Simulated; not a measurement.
Species: Hs III. Configuration: [Rn] 5f14 6d5 7s1 (the NIST ground configuration). Calculated with a radial shooting solver on a logarithmic mesh with Libxc functionals: scalar-relativistic Kohn-Sham, PBE, spin-polarised, spherical densities, point nucleus; open shells are filled with parallel spins first (spin-orbit coupling, left out, can overturn this in heavy ions); hard spherical wall at 12 bohr.

Unscreened Slater integrals over Kohn-Sham orbitals (cm^-1). They are taken over the spin-up orbitals.

integral    value
F0(6d,6d)  105410
F2(6d,6d)   56396
F4(6d,6d)   37742
F0(6d,7s)   89267
G2(6d,7s)   33270
F0(6d,5f)  131680
F2(6d,5f)   38796
F4(6d,5f)   19288
G1(6d,5f)   14607
G3(6d,5f)   12561
G5(6d,5f)  9960.7
F0(6d,6p)  121640
F2(6d,6p)   59052
G1(6d,6p)   65493
G3(6d,6p)   41210
F0(7s,7s)   80620
F0(7s,5f)  102170
G3(7s,5f)  5036.8
F0(7s,6p)   96873
G1(7s,6p)   12123
F0(5f,5f)  246900
F2(5f,5f)  124950
F4(5f,5f)   82840
F6(5f,5f)   61364
F0(5f,6p)  178220
F2(5f,6p)   72864
G2(5f,6p)   37981
G4(5f,6p)   29601
F0(6p,6p)  152530
F2(6p,6p)   83654

Derived for the open shells (J is the average intra-shell exchange parameter used in DFT+U). 6d: Racah B = F2/49 - 5 F4/441 = 723.0 cm^-1, C = 35 F4/441 = 2995 cm^-1, C/B = 4.14, F4/F2 = 0.669, J = (F2 + F4)/14 = 6724 cm^-1.

Time and hardware: the calculation behind this needed 0.45 s of wall time on one thread of Intel Xeon Platinum 8375C. The host was shared with other jobs, which can slow a run.
